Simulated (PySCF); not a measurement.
Compound: C₆H₆FO₂ (doublet state).
SMILES with atom numbers: `[CH3:1][C@@H:2]1[C:3](=[O:4])[CH:5][C:6](=[O:7])[C@H:8]1[F:9]` (hydrogens: H10, H11, H12 on C1; H13 on C2; H14 on C5; H15 on C8)

Geometry (GFN2-xTB, Å), atoms numbered from 1 in this order:
```xyz
15
C6H6FO2 angstrom
C      1.7316   -0.2835    0.5321
C      0.5857   -0.1184   -0.4586
C     -0.0052    1.3110   -0.3383
O      0.6390    2.3260   -0.4885
C     -1.3632    1.1998    0.0422
C     -1.7902   -0.1345    0.1695
O     -2.8779   -0.5618    0.4856
C     -0.5813   -1.0523   -0.2300
F     -0.9129   -1.7497   -1.3607
H      1.3680   -0.2238    1.5560
H      2.2161   -1.2467    0.3879
H      2.4627    0.5065    0.3782
H      0.9498   -0.2218   -1.4854
H     -2.0023    2.0465    0.2223
H     -0.4243   -1.7893    0.5658
```

Level of theory: UKS B3LYP, pcH-1 on C F H O, non-relativistic, mean-field spin-orbit, GIAO in PySCF 2.14.0. Isolated species at its GFN2-xTB geometry, gas phase. A GFN2-xTB geometry isn't a minimum of the functional, and hyperfine couplings can be far from their values at a DFT geometry. Stability of the SCF solution: not tested. ⟨S²⟩ is 0.773 where a pure state has 0.75.

Computed for the main isotopes (class means, splittings of 0.05 mT or more): g = 2.0082; H14 1H -42.2 MHz (1.50 mT); F9 19F -13.4 MHz (0.48 mT); H13 1H +2.8 MHz (0.10 mT); 8 first-order lines, 2.08 mT wide.

Question: What changes when 1H at H14 is replaced by 2H?

Answer: At a fixed geometry a is proportional to g_N: 0.85744/5.58569 = 0.1535, so a goes from -42.2 to -6.5 MHz (0.231 mT). The spin goes from 1/2 to 1, so the 1:1 doublet becomes a 1:1:1 triplet. The spectrum then has 12 first-order lines over 1.04 mT.

```
    -0.52    1 ##############################
    -0.42    1 ##############################
    -0.29    1 ##############################
    -0.19    1 ##############################
    -0.06    1 ##############################
    -0.04    1 ##############################
    +0.04    1 ##############################
    +0.06    1 ##############################
    +0.19    1 ##############################
    +0.29    1 ##############################
    +0.42    1 ##############################
    +0.52    1 ##############################
```
Columns: offset from centre (mT), relative intensity.

Question: Give position and intensity of the satellites from 13C at C5.

Answer: a = +52.1 MHz, or 1.85 mT in magnitude, and I = 1/2, so to first order each main line has two satellites, at ±0.93 mT. The isotope's abundance is about 1.07 %, shared among 2 lines, so each has 0.54 % of the main line's intensity.

Question: Where do the 13C satellites of C6 appear, and how strong are they?

Answer: a = -38.7 MHz, or 1.38 mT in magnitude, and I = 1/2, so to first order each main line has two satellites, at ±0.69 mT. The isotope's abundance is about 1.07 %, shared among 2 lines, so each has 0.54 % of the main line's intensity.

The PySCF run behind this (15 atoms in its input) needed 94 s (wall time) on one thread of Arm Neoverse V2, with a peak memory of 1.1 GiB. The host was shared, so the time is rough.
